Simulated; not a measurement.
Reactions of C$_{3}$H$_{11}$ClO$_{3}$Si$_{2}$, SMILES `CO[SiH](O)C[SiH](Cl)OC`.

Computed with an electronic-structure code on PBE0-D4/def2-TZVP structures; ΔE is electronic, products minus reactants. CCSD(T)/CBS is the MP2 limit (def2-TZVPP, def2-QZVPP) plus CCSD(T) − MP2 in def2-TZVPP, frozen cores. This one scheme is used for every species. One conformer a species, not always the lowest.

```tsv
reaction	CCSD/CBS(def2) (eV)	CCSD(T)/CBS(def2) (eV)
`CO[Si@H](O)C[Si@@H](Cl)OC` + CH₃OH → `CO[SiH](Cl)OC` + `CO[SiH](C)O`	-0.97	-0.94
`CO[Si@H](O)C[Si@@H](Cl)OC` + CH₃SH → `CO[SiH](Cl)SC` + `CO[SiH](C)O`	-0.43	-0.44
`CO[Si@H](O)C[Si@@H](Cl)OC` + `O[SiH2]O` → `CO[SiH](O)[SiH](O)O` + `CO[SiH](C)Cl`	0.51	0.51
`CO[Si@H](O)C[Si@@H](Cl)OC` + H₂O → `CO[SiH](O)O` + `CO[SiH](C)Cl`	-1.06	-1.02
```

Largest T1 diagnostic: 0.012, for `CO[SiH](O)[SiH](O)O`.

Wall-clock times of runs on species here: PBE0-D4/def2-TZVP relaxation (11 runs), 0.8 to 61 s each. They ran on 2 to 4 threads of various AMD EPYC, Arm Neoverse and Intel Xeon processors (where recorded), plus one NVIDIA H100 GPU for 5 of the runs. Some shared hosts and GPUs; development build.
